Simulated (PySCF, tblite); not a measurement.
Isomers of C4H8SSi2. Level: GFN2-xTB in tblite, geometry and Hessian alike; calculated harmonic values, unscaled, isolated species. Against measured fundamentals such values can be off by several per cent, at times by over 20. Modes of hydrogen on silicon can be 10 to 20 % off. One conformer each.

Electronic energies: PBE0/pcSseg-1 single points on the GFN2-xTB geometries (PySCF, gas phase).

| SMILES | electronic energy, lowest = 0 (kJ/mol) |
| --- | --- |
| C=CC#C[SiH2]S[SiH3] | 46.2 |
| C#C[SiH2]/C=C\S[SiH3] | 150.8 |
| [SiH3]c1ccsc1[SiH3] | 0.0 |

**Question.** How do GFN2-xTB zero-point energies change the relative energies?

**Answer.** 
```
               SMILES  ZPE (kJ/mol)  of it from modes above 1550 cm⁻¹  electronic (kJ/mol)  with ZPE, lowest = 0 (kJ/mol)  lowest mode (cm⁻¹)  rings
  [SiH3]c1ccsc1[SiH3]         243.1                             118.2                  0.0                            0.0                 15i      1
  C=CC#C[SiH2]S[SiH3]         245.7                             147.8                 46.2                           48.7                  13      0
C#C[SiH2]/C=C\S[SiH3]         241.3                             147.4                150.8                          149.0                  11      0
```

The zero-point energies span 4.4 kJ/mol, from `C#C[SiH2]/C=C\S[SiH3]` to `C=CC#C[SiH2]S[SiH3]`. Slightly imaginary modes are left out of the zero-point energy: `[SiH3]c1ccsc1[SiH3]` 14.8i cm⁻¹. The order is unchanged.

**Question.** And how do the electronic energies of GFN2-xTB itself compare?

**Answer.** `[SiH3]c1ccsc1[SiH3]` 0.0; `C=CC#C[SiH2]S[SiH3]` 45.3; `C#C[SiH2]/C=C\S[SiH3]` 168.5 kJ/mol, lowest = 0. Against the energies above, taken from the same isomer `[SiH3]c1ccsc1[SiH3]`, the largest difference is 17.7 kJ/mol.

Wall time of the runs with 15 atoms in the input: PBE0/pcSseg-1 NMR shielding in PySCF (3 runs), 19 to 74 s each. They ran on one thread of various Arm Neoverse and Intel Xeon processors. The times give a sense of scale. The hosts were shared, so the times are rough.
